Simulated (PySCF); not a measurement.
Intended: CH4BClS (SMILES CSBCl), singlet, at a GFN2-xTB geometry, PBE0/6-31G, IEF-PCM(water) (PySCF).

Here is a job for PySCF.
```python
from pyscf import gto, scf, dft, solvent

mol = gto.Mole()
mol.atom = '''
    B    -0.457414    0.482255    0.214269
    Cl    0.408935    1.778702    0.907431
    H    -1.627059    0.521671    0.168502
    S     0.404450   -0.925359   -0.437592
    C    -0.972764   -1.971722   -1.034934
    H    -1.617641   -2.230982   -0.202515
    H    -0.526261   -2.866185   -1.454810
    H    -1.528485   -1.437634   -1.797777
'''
mol.basis = '6-31g'
mol.charge = 0
mol.spin = 0
mol.verbose = 3
mol.build()

mf = dft.RKS(mol)
mf.xc = 'pbe0'
mf.PCM()
mf.kernel()
```

The log (banner, timings and long lists left out):

```
converged SCF energy = -923.337019442552
```

Q: Diagnose this run.

A: mf.PCM() returns a new object, which wasn't kept. The run ends without an error, but with the wrong result: -923.33702 Eh against -923.34186 Eh for the correct input (3.04 kcal/mol). Mend: mf = mf.PCM().
```diff
 mf.xc = 'pbe0'
-mf.PCM()
+mf = mf.PCM()
+mf.with_solvent.method = 'IEF-PCM'
+mf.with_solvent.eps = 78.3553
 mf.kernel()
```
